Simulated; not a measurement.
Input (CCSD(T)/aug-cc-pVQZ):

Input:
```yaml
crystal:
  periodic: [false, false, false]
  atoms:
    - {symbol: H, position_ang: [-0.00000000, -0.00000000, -1.39203139]}
    - {symbol: O, position_ang: [-0.00000000, -0.00000000, -0.39505569]}
    - {symbol: C, position_ang: [0.00000000, 0.00000000, 0.75874615]}
basis:
  gaussian:
    orbitals: aug-cc-pVQZ
total_charge: 1
magnetization: {spin_polarized: true, initial_magnetization: 2}
correlation: {method: ccsd_t, electrons: outside_noble_gas}
```

End of the output:

```
mean field: 0.65 GiB planned
mean field evaluation 1: about -3064.2642 eV, gradient 4.2e1 eV
mean field evaluation 2: about -3064.2653 eV, gradient 4.2e1 eV
mean field evaluation 4: about -3069.7789 eV, gradient 3.5e0 eV
mean field evaluation 8: about -3069.9339 eV, gradient 2.2e-1 eV
mean field evaluation 16: about -3064.2638 eV, gradient 4.2e1 eV
mean field evaluation 32: about -3065.8035 eV, gradient 4.3e0 eV
mean field evaluation 64: about -3069.9362 eV, gradient 5.1e-3 eV
mean field evaluation 96: about -3065.9933 eV, gradient 1.6e-1 eV
mean field evaluation 128: about -3065.3619 eV, gradient 1.9e0 eV
mean field -3069.93620119 eV, -112.8180745164 hartree, gradient 2.3e-6 eV, S^2 2.033630; 4 other end points of the search recorded, 0 dependent functions left out
determinant -3069.93620119 eV, -112.8180745164 hartree, with singles and doubles -3079.13105563 eV, -113.1559791843 hartree
determinant -3065.99368601 eV, -112.6731897558 hartree, with singles and doubles -3074.81734633 eV, -112.9974532917 hartree
2 core orbitals not correlated
reference -3069.93620119 eV, -112.8180745164 hartree; 6, 4 occupied and 198, 200 virtual orbitals, 1253 factors
second order -8.89822539 eV of doubles, -0.00000000 eV of singles
coupled cluster: 1.86 GiB planned
cycle   1  -9.05559869 eV  change    -1.0e0 eV  update   2.1e-2
cycle   2  -9.09724601 eV  change   -4.2e-2 eV  update   6.2e-3
cycle   3  -9.09744036 eV  change   -1.9e-4 eV  update   3.6e-3
cycle   4  -9.10012628 eV  change   -2.7e-3 eV  update   1.5e-3
cycle   5  -9.10184803 eV  change   -1.7e-3 eV  update   6.9e-4
cycle   6  -9.10211949 eV  change   -2.7e-4 eV  update   2.7e-4
cycle   7  -9.10215901 eV  change   -4.0e-5 eV  update   1.0e-4
cycle   8  -9.10219122 eV  change   -3.2e-5 eV  update   4.6e-5
cycle   9  -9.10217564 eV  change    1.6e-5 eV  update   2.1e-5
cycle  10  -9.10218673 eV  change   -1.1e-5 eV  update   8.9e-6
cycle  11  -9.10219507 eV  change   -8.3e-6 eV  update   3.0e-6
perturbative correction -0.36824592 eV, -0.0135327880 hartree
Total energy: -3079.40664218 eV, -113.1661068034 hartree
```

This state (charge 1, triplet) is run at the relaxed geometry of the species with charge 1 and multiplicity 1, and is a spin state other than that species' own.
